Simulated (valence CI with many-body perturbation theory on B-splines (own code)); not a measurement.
Results of a calculation; reference values are marked as such.
Mt XLVI: magnetic and hyperfine properties of the levels

Method: configuration interaction combined with many-body perturbation theory (CI+MBPT): four valence electrons over a frozen Dirac-Fock core [Kr] 4d10 4f14, radial functions for each j: 11 s, 11 p, 9 d, 7 f, 5 g, 2 h, 1 i, with the one-electron correlation potential Σ1, the two-electron term Σ2, the three-electron term Σ3, Breit, model QED; selected CI, second order for the rest (own B-spline code, finite nucleus).

The last digits are not significant, and no measured levels were compared; by estimate large intervals hold to a few tenths of a per cent, small ones and those within an open d or f shell to about a per cent. The list stops below the first excitations out of the core. The start configuration was taken from a lighter ion of the sequence.

A/g_I is the dipole constant over the nuclear g factor μ/I (μ in nuclear magnetons, uniformly magnetised nucleus), B/Q the quadrupole constant per barn. Both hold the static response of the core; the bare values leave it out. Large factors of s and p1/2 electrons are usually good to 5 to 10 %; those of open d and f shells near neutrality can be off by tens of per cent, and small factors of p3/2, d and f electrons come from cancelling terms and can be off by a factor of two or in sign, in half-filled shells by more. B is blank for J = 1/2, where it vanishes, and for nearly pure S terms. Energies count from the lowest level. Levels with J = 0 are left out.

Levels are named by their leading jj configuration (3d3/2^4 stands for four electrons in 3d with j = 3/2), which in mixed levels can hold well under half, so a name can repeat and another be missing.

```tsv
Level	E (eV)	g	A/g_I (MHz)	A/g_I bare	B/Q (MHz/b)	B/Q bare
(5s^2 5p1/2 5p3/2) J=1	220.60	1.497	-410000	-400000	88800	85000
(5s^2 5p1/2 5p3/2) J=2	223.95	1.167	549000	529000	167000	159000
(5s 5p1/2^2 5p3/2) J=2	325.80	1.518	1270000	1220000	170000	162000
(5s 5p1/2^2 5p3/2) J=1	337.13	1.127	-1120000	-1080000	103000	98300
```

Run time: the calculation behind this needed 1.7 min of wall time on one thread of Arm Neoverse V2. The host was shared with other jobs.
